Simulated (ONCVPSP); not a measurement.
**Fr (Z = 87): one change to an ONCV potential, before and after**

```json
{"Element": "francium (Fr)", "Generator": "ONCVPSP 4.0.1", "Type": "optimised norm-conserving Vanderbilt (ONCV)", "Functional": "PBEsol", "Relativity": "scalar-relativistic", "Frozen core": "[Xe] 4f14 5d10 6s2", "Valence charge": "7", "Reference configuration": "6p6 6d0.5 7s0.5", "Partial waves": "7s: rc 3.95 bohr, ncon 5, nbas 9, qcut 1.3 1/bohr, 2 projectors, debl 3.6 Ha; 6p: rc 3.65 bohr, ncon 4, nbas 7, qcut 4 1/bohr, local; 6d: rc 4.00 bohr, ncon 4, nbas 7, qcut 2.3 1/bohr, 2 projectors, debl 2.9 Ha", "Local potential": "the p channel", "Core correction": "none"}
```

Change: d: nbas 8.

Cutoffs: the cutoffs (Ha) at which the residual kinetic energy of the hardest occupied pseudo-wave falls to 1 and 0.1 mHa per electron; they do not see the model core or the augmentation charge, which bear on the density cutoff. Errors are all-electron minus pseudo energies relative to the spin-unpolarised reference configuration.

**Question.** What does the change do?

**Answer.** The potential gets neither clearly harder nor softer (3.4 Ha and 4.4 Ha → 3.4 Ha and 4.4 Ha); the errors of the 3 common tests hardly move; neither file shows a bound ghost.

| quantity | base | changed |
| --- | --- | --- |
| cutoff, loose | 3.4 Ha | 3.4 Ha |
| cutoff, tight | 4.4 Ha | 4.4 Ha |
| loose cutoff by channel | s 1.0 Ha, p 3.4 Ha, d 2.1 Ha | s 1.0 Ha, p 3.4 Ha, d 2.1 Ha |
| bound ghosts | none | none |
| GHOST(+) flags under 300 eV | d at 73.8 eV | d at 73.5 eV |
| tests with a reliable result | 3 of 4 | 3 of 4 |
| error for 6p6 6d0 7s1, meV [ΔE -0.97 eV] | +1.1 | +1.1 |
| error for 6p6 6d0 7s0, meV [ΔE 3.00 eV] | +5.4 | +5.5 |
| error for 6p6 6d0 7s0.5, meV [ΔE 0.55 eV] | +1.7 | +1.8 |
| s: phases at 4.00 bohr within 0.05 rad from the reference energy up to (Ha; the scan ends near 5) | 0.3 | 0.3 |
| p: phases at 3.70 bohr within 0.05 rad from the reference energy up to (Ha; the scan ends near 5) | -0.1 | -0.1 |
| d: phases at 4.05 bohr within 0.05 rad from the reference energy up to (Ha; the scan ends near 5) | 0.2 | 0.2 |

Base: The cutoffs count occupied waves only; projector 2 of the d channel, the hardest unoccupied one, needs 18 Ha at the loose tolerance. Changed file: The cutoffs count occupied waves only; projector 2 of the d channel, the hardest unoccupied one, needs 21 Ha at the loose tolerance.

Two timed runs behind this needed 3.9 s of wall time each, on one thread (processor not recorded).
